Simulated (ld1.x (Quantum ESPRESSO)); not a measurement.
Plane-wave convergence, PAW potential for manganese

Mn, PAW, made with ld1.x (Quantum ESPRESSO) 7.5 (PBEsol, scalar-relativistic). Core [Ar], reference 3d5 4s2 4p0. Waves: 4s (bound): rcut 2.95, rcutus 3.15 bohr; 4s channel at 0.05 Ry: rcut 2.95, rcutus 3.15 bohr; 4p (bound, empty): rcut 3.10, rcutus 4.10 bohr; 4p channel at 0.55 Ry: rcut 3.10, rcutus 4.10 bohr; 3d (bound): rcut 1.70, rcutus 2.05 bohr; 3d channel at 0.75 Ry: rcut 1.70, rcutus 2.05 bohr. Local part: all-electron potential smoothed inside 3.55 bohr (lloc = -1). Core correction: Bessel-smoothed model core, default radius (core density twice the valence density). Augmentation charge: PSQ, inside the norm-conserving radii.

The pseudo-atom Hamiltonian at the reference potential is diagonalised in spherical Bessel functions j_l(qr) that vanish at 20 bohr, with q² up to the cutoff. All-electron valence levels (Ry): 4s -0.3766, 4p -0.0990, 3d -0.4994.

How do the lowest levels (Ry) of each channel move with the cutoff, and are there ghosts?

```tsv
cutoff (Ry)	s #1	s #2	p #1	d #1	f #1	f #2	Σ f·Δε (mRy)
8	-0.3766	0.0056	-0.0990	-0.2827	0.1105	0.2348	1083.1
10	-0.3766	0.0056	-0.0990	-0.3800	0.1105	0.2348	596.9
12	-0.3766	0.0056	-0.0990	-0.4385	0.1105	0.2348	304.1
15	-0.3766	0.0056	-0.0990	-0.4706	0.1105	0.2348	143.8
18	-0.3767	0.0056	-0.0990	-0.4915	0.1105	0.2348	39.5
21	-0.3767	0.0056	-0.0990	-0.4965	0.1105	0.2348	14.1
30	-0.3767	0.0056	-0.0990	-0.4990	0.1105	0.2348	1.7
35	-0.3767	0.0056	-0.0990	-0.4991	0.1105	0.2348	1.4
40	-0.3767	0.0056	-0.0990	-0.4993	0.1105	0.2348	0.5
45	-0.3767	0.0056	-0.0990	-0.4993	0.1105	0.2348	0.3
50	-0.3767	0.0056	-0.0990	-0.4993	0.1105	0.2348	0.3
400	-0.3767	0.0056	-0.0990	-0.4994	0.1105	0.2348	0.0
```

Result: no extra level below or beside the all-electron valence levels (s, p, d, f tested); 10 mRy is reached at 25 Ry and 1 mRy at 40 Ry.

Test run stopped at test 4 of 7 (negative rho), 2 before it not solved.

Timing: the calculation behind this needed 3.9 s of wall time on one thread (processor not recorded).
